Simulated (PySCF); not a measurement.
Series diradicals and antiaromatic rings, computed as singlets and as triplets. Gas-phase values, no solvent. One relaxed conformer stands for each flexible species; it need not be the lowest. Strings in code marks are SMILES.

The highest occupied spin orbital from two functionals at the same geometries (B3LYP-D3(BJ)/def2-TZVP), both in PySCF: PBE-D3(BJ)/def2-TZVP and B3LYP-D3(BJ)/def2-TZVP. B3LYP has the VWN-RPA correlation part, as in Gaussian. 

| species | PBE-D3(BJ)/def2-TZVP (eV) | B3LYP-D3(BJ)/def2-TZVP (eV) |
|---|---|---|
| multiplicity 3 (`C1=CC=C1` (triplet; the order of the spin states depends on the level)) | -4.34 | -5.16 |
| multiplicity 3 (`S([CH2])[CH2]` (excited triplet)) | -3.68 | -4.63 |
| multiplicity 3 (`C1=C[CH+]C=C1` (lower triplet)) | -12.47 | -13.26 |
| multiplicity 3 (`B1C=CC=C1` (excited triplet)) | -4.97 | -5.64 |
| multiplicity 3 (`[c]1cc[c]cc1` (triplet; the order of the spin states depends on the level)) | -5.27 | -6.43 |
| multiplicity 3 (`[CH2]C(=C)C([CH2])=C` (triplet; the order of the spin states depends on the level; C–C–C–C torsion 132°)) | -4.65 | -5.52 |

Over these rows, drawn at random from the members with no instability flagged (it was tested for open shells, ions and some series alone), PBE minus B3LYP-D3(BJ): mean +0.88 eV, from +0.67 eV to +1.15 eV.
